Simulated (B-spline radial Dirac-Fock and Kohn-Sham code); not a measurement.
**Magnetic form factor of the 6d shell of Db**

System: atomic dubnium, configuration [Rn] 5f14 6d3 7s1 7p1 (an excited configuration).

Calculated with a radial finite-basis atomic code, using configuration-average Dirac-Fock orbitals. ⟨j_K⟩ is the integral of the 6d radial density with the spherical Bessel function j_K(4πsr), s = sin θ/λ.

```
s (Å⁻¹)     ⟨j0⟩     ⟨j2⟩     ⟨j4⟩
      0   1.0000   0.0000   0.0000
   0.05   0.8830   0.0454   0.0010
    0.1   0.6141   0.1368   0.0120
   0.15   0.3396   0.2027   0.0382
    0.2   0.1412   0.2168   0.0700
   0.25   0.0280   0.1914   0.0951
    0.3  -0.0221   0.1480   0.1077
   0.35  -0.0346   0.1025   0.1081
    0.4  -0.0288   0.0635   0.0994
   0.45  -0.0163   0.0340   0.0855
    0.5  -0.0036   0.0139   0.0696
    0.6   0.0128  -0.0042   0.0393
    0.7   0.0167  -0.0055   0.0173
    0.8   0.0132  -0.0007   0.0047
    0.9   0.0076   0.0043  -0.0008
      1   0.0026   0.0074  -0.0017
    1.1  -0.0005   0.0082  -0.0005
    1.2  -0.0018   0.0074   0.0015
    1.4  -0.0009   0.0039   0.0044
    1.6   0.0012   0.0009   0.0049
```

Radial moments of the shell: ⟨r²⟩ = 6.819, ⟨r⁴⟩ = 89.67, ⟨r⁶⟩ = 2128 in powers of bohr.
